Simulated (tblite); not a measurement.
Species: C7H6FNSi.
InChI=1S/C7H6FNSi/c8-5-7-2-1-6(10-7)3-4-9/h1-3,5H,10H2/b6-3+,7-5-

Computed with GFN2-xTB (tblite): harmonic, unscaled wavenumbers at the GFN2-xTB geometry, gas phase. The method is semi-empirical: single wavenumbers can be off by several per cent or more. Modes of hydrogen on silicon can be 10 to 20 % off.

Harmonic wavenumbers (cm⁻¹): 41.4, 95.6, 118.6, 142.9, 188.9, 283.2, 298.8, 314.2, 338.0, 436.4, 482.7, 508.0, 527.0, 531.3, 587.5, 608.8, 646.1, 696.5, 748.1, 768.7, 778.2, 792.6, 842.6, 900.2, 1020.3, 1076.9, 1101.0, 1153.2, 1176.5, 1261.9, 1262.6, 1338.6, 1559.0, 1598.3, 1662.9, 2281.6, 2283.3, 2346.2, 3043.2, 3055.1, 3079.1, 3093.2.

A = 3740, B = 549.4, C = 481.8 MHz; mass 151.025 u (most abundant isotopes); point group Cs, symmetry number 1.

Q: Zero-point energy?

A: Half the sum of the wavenumbers: 22535 cm⁻¹ = 64.43 kcal/mol.

Q: Entropy at 298.15 K, 1 bar (ideal gas, RRHO, classical rotation)?

A: Translation 40.97, rotation 30.16, vibration 28.98: S = 100.1 cal/(mol K).

Q: And Cp and H(298.15 K) − H(0)?

A: Cp = 40.24 cal/(mol K), of which vibrations give 32.29 (their classical limit is 42 R = 83.5); H(298.15 K) − H(0) = 7.09 kcal/mol without the zero-point energy, 4.72 from vibrations.

Q: How do the functions run with temperature in this model?

A: 
```tsv
T (K)	S (cal/(mol K))	Cp (cal/(mol K))	H − H(0) (kcal/mol)	G − H(0) (kcal/mol)	ln q(vib)
150	78.6	23.8	2.30	-9.48	2.76
250	93.5	35.3	5.27	-18.10	5.34
400	113.2	49.1	11.66	-33.63	9.34
600	135.6	61.2	22.77	-58.59	14.54
900	162.6	71.8	42.88	-103.48	21.65
```

q(vib) and H(0) count from the zero-point level.

Q: Which modes carry the vibrational entropy at 298.15 K?

A: 41.4 cm⁻¹: 5.19; 95.6 cm⁻¹: 3.54; 118.6 cm⁻¹: 3.12; 142.9 cm⁻¹: 2.76; 188.9 cm⁻¹: 2.24; 283.2 cm⁻¹: 1.51 cal/(mol K); the other 36 give 10.60 together.

Q: Blend soft modes into free rotors: weight 1/[1 + (100 cm⁻¹/ν̃)⁴] for the oscillator and the rest for a rotor with moment μB/(μ + B), μ = h/(8π²ν), B = 10⁻⁴⁴ kg m². What vibrational entropy results?

A: 27.03 cal/(mol K) in place of 28.98, which changes −T·S at 298.15 K by +0.58 kcal/mol.

Hindered rotation and anharmonicity are outside this model.

The run took 1.2 s on one thread of an Arm Neoverse N1, on a shared host. This covers the Hessian and the dipole derivatives.
